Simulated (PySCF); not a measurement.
NP, charge -2, singlet, at a GFN2-xTB geometry of the parent state (a state made from the parent by changing its charge) (in this run its highest filled SCF level lies above zero, so its values depend strongly on the basis, on diffuse functions most of all); MP2/def2-SV(P) (PySCF).

Here is a job for PySCF.
```python
from pyscf import gto, scf, mp

mol = gto.M(
    atom='''
N    -0.000000   -0.000000   -1.033215
P     0.000000    0.000000    0.482167
''',
    basis='def2-sv(p)',
    charge=-2,
    spin=0,
    verbose=3,
)

mf = scf.RHF(mol)
mf.kernel()

pt = mp.MP2(mf)
pt.kernel()
print('E(MP2) = %.10f' % pt.e_tot)
mf.analyze()
```

Output, abridged:

```
converged SCF energy = -394.583839719925
E(RMP2) = -394.856016202391  E_corr = -0.272176482466061
E(SCS-RMP2) = -394.848562018384  E_corr = -0.264722298458638
E(MP2) = -394.8560162024
**** MO energy ****
MO #1   energy= -79.3131946845813  occ= 2
MO #2   energy= -14.9503454067887  occ= 2
MO #3   energy= -6.88316749224617  occ= 2
MO #4   energy= -4.7843787166127   occ= 2
MO #5   energy= -4.78373968946451  occ= 2
MO #6   energy= -4.77977890445551  occ= 2
MO #7   energy= -0.497608865814113 occ= 2
MO #8   energy= -0.066901545314483 occ= 2
MO #9   energy= 0.10192125990269   occ= 2
MO #10  energy= 0.116838608423896  occ= 2
MO #11  energy= 0.162855226837276  occ= 2
MO #12  energy= 0.33912577663579   occ= 2
MO #13  energy= 0.637728797354343  occ= 0
MO #14  energy= 0.752390032601878  occ= 0
MO #15  energy= 0.94458517820015   occ= 0
MO #16  energy= 1.29602330183114   occ= 0
MO #17  energy= 1.31437011296539   occ= 0
MO #18  energy= 1.3712805643981    occ= 0
MO #19  energy= 1.37175631123364   occ= 0
MO #20  energy= 1.40335869156245   occ= 0
 ** Mulliken atomic charges  **
charge of    0N =     -1.06581
charge of    1P =     -0.93419

WARN: System has nonzero charge -2; the dipole moment is origin-dependent.
Location of origin: [0. 0. 0.]

Dipole moment(X, Y, Z, Debye): -0.00000, -0.00000,  0.93409
```
